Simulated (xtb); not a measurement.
xtb input (GFN2-xTB):

```bash
xtb mol.xyz --gfn 2 --sp --chrg 0 --uhf 2
```
mol.xyz:
```
4

Sb     0.00257964    -0.00328867     0.34540711
F     -1.31061602    -0.95160558    -0.65180333
F     -0.18142934     1.61584890    -0.63579149
F      1.47742737    -0.64560754    -0.66971215
```

Output:

```
-----------------------------------------------------------
     |                   =====================                   |
     |                           x T B                           |
     |                   =====================                   |
     |                         S. Grimme                         |
     |          Mulliken Center for Theoretical Chemistry        |
     |                    University of Bonn                     |
      -----------------------------------------------------------

   xtb is free software: you can redistribute it and/or modify it under
   the terms of the GNU Lesser General Public License as published by
   the Free Software Foundation, either version 3 of the License, or
   (at your option) any later version.

   xtb is distributed in the hope that it will be useful,
   but WITHOUT ANY WARRANTY; without even the implied warranty of
   MERCHANTABILITY or FITNESS FOR A PARTICULAR PURPOSE.  See the
   GNU Lesser General Public License for more details.

   Cite this work as:
   * C. Bannwarth, E. Caldeweyher, S. Ehlert, A. Hansen, P. Pracht,
     J. Seibert, S. Spicher, S. Grimme, WIREs Comput. Mol. Sci., 2020, 11,
     e01493. DOI: 10.1002/wcms.1493

   for GFN2-xTB:
   * C. Bannwarth, S. Ehlert and S. Grimme., J. Chem. Theory Comput., 2019,
     15, 1652-1671. DOI: 10.1021/acs.jctc.8b01176
   for GFN1-xTB:
   * S. Grimme, C. Bannwarth, P. Shushkov, J. Chem. Theory Comput., 2017,
     13, 1989-2009. DOI: 10.1021/acs.jctc.7b00118
   for GFN0-xTB:
   * P. Pracht, E. Caldeweyher, S. Ehlert, S. Grimme, ChemRxiv, 2019, preprint.
     DOI: 10.26434/chemrxiv.8326202.v1
   for GFN-FF:
   * S. Spicher and S. Grimme, Angew. Chem. Int. Ed., 2020, 59, 15665-15673.
     DOI: 10.1002/anie.202004239

   for ALPB and GBSA implicit solvation:
   * S. Ehlert, M. Stahn, S. Spicher, S. Grimme, J. Chem. Theory Comput.,
     2021, 17, 4250-4261. DOI: 10.1021/acs.jctc.1c00471

   for ddCOSMO and CPCM-X implicit solvation:
   * M. Stahn, S. Ehlert, S. Grimme, J. Phys. Chem. A,
     2023, XX, XXXX-XXXX. DOI: 10.1021/acs.jpca.3c04382

   for DFT-D4:
   * E. Caldeweyher, C. Bannwarth and S. Grimme, J. Chem. Phys., 2017,
     147, 034112. DOI: 10.1063/1.4993215
   * E. Caldeweyher, S. Ehlert, A. Hansen, H. Neugebauer, S. Spicher,
     C. Bannwarth and S. Grimme, J. Chem. Phys., 2019, 150, 154122.
     DOI: 10.1063/1.5090222
   * E. Caldeweyher, J.-M. Mewes, S. Ehlert and S. Grimme, Phys. Chem. Chem. Phys.
     2020, 22, 8499-8512. DOI: 10.1039/D0CP00502A

   for sTDA-xTB:
   * S. Grimme and C. Bannwarth, J. Chem. Phys., 2016, 145, 054103.
     DOI: 10.1063/1.4959605

   in the mass-spec context:
   * V. Asgeirsson, C. Bauer and S. Grimme, Chem. Sci., 2017, 8, 4879.
[...]

 transition dipole moment (au) for excitation:          13          14
     X       Y       Z
  -0.4225   0.9250   0.0120  total (au/Debye):    1.017   2.585
 dE (eV)             :    6.319
 oscillator strength :  0.22642E+00

 SCC (total)                   0 d,  0 h,  0 min,  0.006 sec
 SCC setup                      ...        0 min,  0.000 sec (  2.322%)
 Dispersion                     ...        0 min,  0.000 sec (  1.153%)
 classical contributions        ...        0 min,  0.000 sec (  0.428%)
 integral evaluation            ...        0 min,  0.001 sec ( 13.698%)
 iterations                     ...        0 min,  0.003 sec ( 41.833%)
 molecular gradient             ...        0 min,  0.001 sec ( 18.682%)
 printout                       ...        0 min,  0.001 sec ( 21.627%)

         :::::::::::::::::::::::::::::::::::::::::::::::::::::
         ::                     SUMMARY                     ::
         :::::::::::::::::::::::::::::::::::::::::::::::::::::
         :: total energy             -16.312016373595 Eh    ::
         :: gradient norm              0.169239413456 Eh/a0 ::
         :: HOMO-LUMO gap              0.000000734983 eV    ::
         ::.................................................::
         :: SCC energy               -16.317962355031 Eh    ::
         :: -> isotropic ES            0.049452738489 Eh    ::
         :: -> anisotropic ES          0.000757694154 Eh    ::
         :: -> anisotropic XC         -0.006526538257 Eh    ::
         :: -> dispersion             -0.001713576348 Eh    ::
         :: repulsion energy           0.005945981436 Eh    ::
         :: add. restraining           0.000000000000 Eh    ::
         :: total charge               0.000000000236 e     ::
         :::::::::::::::::::::::::::::::::::::::::::::::::::::

           -------------------------------------------------
          |                Property Printout                |
           -------------------------------------------------

    * Orbital Energies and Occupations

         #    Occupation            Energy/Eh            Energy/eV
      -------------------------------------------------------------
         1        2.0000           -0.9464068             -25.7530
         2        2.0000           -0.8493190             -23.1111
         3        2.0000           -0.8493188             -23.1111
         4        2.0000           -0.7455795             -20.2883
         5        2.0000           -0.5689319             -15.4814
         6        2.0000           -0.5689318             -15.4814
         7        2.0000           -0.5589689             -15.2103
         8        2.0000           -0.5488869             -14.9360
         9        2.0000           -0.5488869             -14.9360
        10        2.0000           -0.5424215             -14.7600
        11        2.0000           -0.5417867             -14.7428
Note: The following floating-point exceptions are signalling: IEEE_UNDERFLOW_FLAG IEEE_DENORMAL
normal termination of xtb
        12        2.0000           -0.5417866             -14.7428
        13        1.0000           -0.5041287             -13.7180
        14        0.5000           -0.2719187              -7.3993 (HOMO)
        15        0.5000           -0.2719187              -7.3993 (LUMO)
        16                         -0.1196232              -3.2551
        17                         -0.0082165              -0.2236
        18                         -0.0055093              -0.1499
        19                         -0.0055092              -0.1499
        20                          0.4953949              13.4804
        21                          0.4953949              13.4804
      -------------------------------------------------------------
                  HL-Gap            0.0000000 Eh            0.0000 eV
             Fermi-level           -0.3972193 Eh          -10.8089 eV

     #   Z          covCN         q      C6AA      α(0)
     1  51 Sb       2.162     0.479   381.696    38.142
     2   9 F        0.721    -0.160    10.834     3.887
     3   9 F        0.721    -0.160    10.834     3.887
     4   9 F        0.721    -0.160    10.834     3.887

 Mol. C6AA /au·bohr⁶  :        828.503994
 Mol. C8AA /au·bohr⁸  :      57597.578695
 Mol. α(0) /au        :         49.803047

Wiberg/Mayer (AO) data.
largest (>0.10) Wiberg bond orders for each atom

 ---------------------------------------------------------------------------
     #   Z sym  total        # sym  WBO       # sym  WBO       # sym  WBO
 ---------------------------------------------------------------------------
     1  51 Sb   2.692 --     3 F    0.897     4 F    0.897     2 F    0.897
     2   9 F    1.193 --     1 Sb   0.897     3 F    0.148     4 F    0.148
     3   9 F    1.193 --     1 Sb   0.897     4 F    0.148     2 F    0.148
     4   9 F    1.193 --     1 Sb   0.897     3 F    0.148     2 F    0.148
 ---------------------------------------------------------------------------

Topologies differ in total number of bonds
Writing topology from bond orders to xtbtopo.mol

molecular dipole:
                 x           y           z       tot (Debye)
 q only:        0.007      -0.009       0.903
   full:        0.006      -0.007       0.756       1.921
molecular quadrupole (traceless):
                xx          xy          yy          xz          yz          zz
 q only:       -0.859      -0.000      -0.859       0.019      -0.025       1.717
  q+dip:       -0.845      -0.000      -0.845       0.019      -0.024       1.691
   full:       -1.386      -0.000      -1.386       0.031      -0.040       2.771

           -------------------------------------------------
          | TOTAL ENERGY              -16.312016373595 Eh   |
          | GRADIENT NORM               0.169239413456 Eh/α |
          | HOMO-LUMO GAP               0.000000734983 eV   |
           -------------------------------------------------

------------------------------------------------------------------------
------------------------------------------------------------------------
 total:
 SCF:
```
